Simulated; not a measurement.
Species: Se XXVI. Configuration: 2s2 2p5 3p2 (not the ground configuration).

All-electron calculation, scalar-relativistic Kohn-Sham, SOGGA, spin-polarised, spherical densities, point nucleus; open shells are filled with parallel spins first. Program: a radial shooting solver on a logarithmic mesh with Libxc functionals.

Energy parts (hartree):
part                       energy
total                  -998.50552
kinetic                1013.00661
electron-nucleus      -2159.42346
Hartree                 178.50023
exchange-correlation    -30.58890

Orbitals (lengths in bohr, moments of r in powers of bohr; <r^-3> diverges for s and p1/2; r(max) is where P^2 peaks):
| orbital | occ. | eigenvalue (hartree) | <1/r> | <r^-3> | r(max) |
|---|---|---|---|---|---|
| 2s up | 1 | -110.1057 | 8.212 | - | 0.1564 |
| 2s down | 1 | -109.6235 | 8.206 | - | 0.1566 |
| 2p up | 3 | -105.4389 | 8.116 | 1519 | 0.1221 |
| 2p down | 2 | -104.7883 | 8.100 | 1511 | 0.1225 |
| 3p up | 2 | -41.94092 | 3.273 | 371.6 | 0.3986 |
| 3p down | 0 | -41.16373 | 3.275 | 372.5 | 0.3982 |

The highest occupied level is 3p up at -1141.3 eV. The density falls to 0.001 e/bohr^3 at r = 1.07 bohr. Spin moment in Bohr magnetons: 3. Summed over all electrons, <r^2> = 0.6405 bohr^2, which gives a Langevin (diamagnetic) susceptibility term of -0.507 x 10^-6 cm^3/mol.

Cost: the run behind this took 0.07 s of wall time on one thread (processor not recorded).
